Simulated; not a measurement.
Species: Lv I. Configuration: [Rn] 5f14 6d10 7s2 7p2 6f2 (a chosen configuration; the ground configuration is not known).

All-electron calculation, scalar-relativistic Kohn-Sham, PBE, spin-unpolarised, spherical densities, point nucleus. Program: a radial shooting solver on a logarithmic mesh with Libxc functionals.

Energy parts (hartree):
total: -51906.2893
kinetic: 73393.8433
electron-nucleus: -142645.1365
Hartree: 18079.5591
exchange-correlation: -734.5552

Orbitals (lengths in bohr, moments of r in powers of bohr; <r^-3> diverges for s and p1/2; r(max) is where P^2 peaks):
| orbital | occ. | eigenvalue (hartree) | <r^2> | <r^-3> | r(max) |
|---|---|---|---|---|---|
| 1s | 2 | -7888.457 | 0.0001203 | - | 0.004630 |
| 2s | 2 | -1638.281 | 0.001745 | - | 0.03146 |
| 2p | 6 | -1180.086 | 0.001945 | 138900 | 0.03033 |
| 3s | 2 | -443.0162 | 0.01152 | - | 0.09219 |
| 3p | 6 | -321.7999 | 0.01457 | 37170 | 0.1030 |
| 3d | 10 | -256.9596 | 0.01255 | 3060 | 0.08574 |
| 4s | 2 | -129.4323 | 0.05151 | - | 0.2051 |
| 4p | 6 | -90.44496 | 0.06802 | 10970 | 0.2348 |
| 4d | 10 | -65.82166 | 0.07356 | 855.4 | 0.2379 |
| 4f | 14 | -43.66513 | 0.06586 | 200.7 | 0.1998 |
| 5s | 2 | -35.36846 | 0.1962 | - | 0.4073 |
| 5p | 6 | -22.32297 | 0.2725 | 3220 | 0.4752 |
| 5d | 10 | -13.22458 | 0.3460 | 224.9 | 0.5213 |
| 5f | 14 | -4.99185 | 0.4733 | 40.55 | 0.5660 |
| 6s | 2 | -7.52109 | 0.7755 | - | 0.7940 |
| 6p | 6 | -3.83782 | 1.231 | 711.2 | 0.9740 |
| 6d | 10 | -1.33736 | 2.211 | 33.71 | 1.214 |
| 6f | 2 | -0.02040 | 112.7 | 0.04557 | 8.886 |
| 7s | 2 | -1.16183 | 4.007 | - | 1.710 |
| 7p | 2 | -0.47772 | 8.258 | 86.76 | 2.368 |

The highest occupied level is 6f at -0.555 eV. The density falls to 0.001 e/bohr^3 at r = 4.45 bohr. Summed over all electrons, <r^2> = 295.5 bohr^2, which gives a Langevin (diamagnetic) susceptibility term of -234 x 10^-6 cm^3/mol.

Timing: the run behind this took 0.21 s (wall time) on one thread (processor not recorded).
